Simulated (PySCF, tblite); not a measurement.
Isomers of C6H14ClFSi. Computed values, GFN2-xTB/tblite, gas phase, harmonic and unscaled. Errors from tens to a few hundred cm⁻¹ against measured bands are possible. Modes of hydrogen on silicon can be 10 to 20 % off. One conformer each.

Electronic energies: PBE0/pcSseg-1 single points on the GFN2-xTB geometries (PySCF, gas phase).

```tsv
SMILES	electronic energy, lowest = 0 (kcal/mol)
CC(C)[SiH2][C@](C)(Cl)CF	35.7
C[C@@H]([SiH3])[C@](C)(CF)CCl	42.7
C[SiH2][C@@H](Cl)[C@@H](C)[C@@H](C)F	29.1
CC[C@@H](F)C[C@H](C)[SiH2]Cl	0.0
C[SiH2][C@@H](Cl)[C@H](C)[C@@H](C)F	27.1
CC[C@@](C)([SiH3])[C@@](C)(F)Cl	37.8
```

Problem. How do GFN2-xTB zero-point energies change the relative energies?

Solution. 
```csv
SMILES,ZPE (kcal/mol),of it from modes above 1550 cm⁻¹,electronic (kcal/mol),"with ZPE, lowest = 0 (kcal/mol)",lowest mode (cm⁻¹),rings
CC[C@@H](F)C[C@H](C)[SiH2]Cl,117.4,58.0,0.0,0.0,32,0
C[SiH2][C@@H](Cl)[C@H](C)[C@@H](C)F,115.6,58.2,27.1,25.3,45,0
C[SiH2][C@@H](Cl)[C@@H](C)[C@@H](C)F,115.7,58.2,29.1,27.4,17,0
CC(C)[SiH2][C@](C)(Cl)CF,116.1,58.0,35.7,34.4,37,0
CC[C@@](C)([SiH3])[C@@](C)(F)Cl,114.8,57.3,37.8,35.2,55,0
C[C@@H]([SiH3])[C@](C)(CF)CCl,115.3,56.9,42.7,40.6,51,0
```

The zero-point energies span 2.6 kcal/mol, from `CC[C@@](C)([SiH3])[C@@](C)(F)Cl` to `CC[C@@H](F)C[C@H](C)[SiH2]Cl`. The order is unchanged.

Problem. And how do the electronic energies of GFN2-xTB itself compare?

Solution. `CC[C@@H](F)C[C@H](C)[SiH2]Cl` 0.0; `C[SiH2][C@@H](Cl)[C@H](C)[C@@H](C)F` 33.8; `C[SiH2][C@@H](Cl)[C@@H](C)[C@@H](C)F` 34.6; `CC(C)[SiH2][C@](C)(Cl)CF` 35.9; `CC[C@@](C)([SiH3])[C@@](C)(F)Cl` 28.0; `C[C@@H]([SiH3])[C@](C)(CF)CCl` 33.4 kcal/mol, lowest = 0. Against the energies above, taken from the same isomer `CC[C@@H](F)C[C@H](C)[SiH2]Cl`, the largest difference is 9.8 kcal/mol.

Problem. What do entropy and thermal enthalpy add at 298.15 K and 1 bar (rigid rotor, harmonic oscillator, one conformer each)?

Solution. 
```
                             SMILES  point group  symmetry number  S (cal/(mol K))  H − H(0) (kcal/mol)  ZPE + H − H(0) − TS (kcal/mol)
       CC[C@@H](F)C[C@H](C)[SiH2]Cl           C1                1            111.8                 8.43                            92.5
C[SiH2][C@@H](Cl)[C@H](C)[C@@H](C)F           C1                1            113.5                 8.76                            90.5
           CC(C)[SiH2][C@](C)(Cl)CF           C1                1            112.8                 8.76                            91.2
    CC[C@@](C)([SiH3])[C@@](C)(F)Cl           C1                1            106.9                 8.40                            91.3
      C[C@@H]([SiH3])[C@](C)(CF)CCl           C1                1            106.8                 8.19                            91.6
```

Not tabulated: `C[SiH2][C@@H](Cl)[C@@H](C)[C@@H](C)F` (lowest mode only 17 cm⁻¹).

Wall time of the runs with 23 atoms in the input: PBE0/pcSseg-1 NMR shielding in PySCF (6 runs), 99 s to 2.1 min each. They ran on one thread of Arm Neoverse N1. The hosts were shared with other jobs.
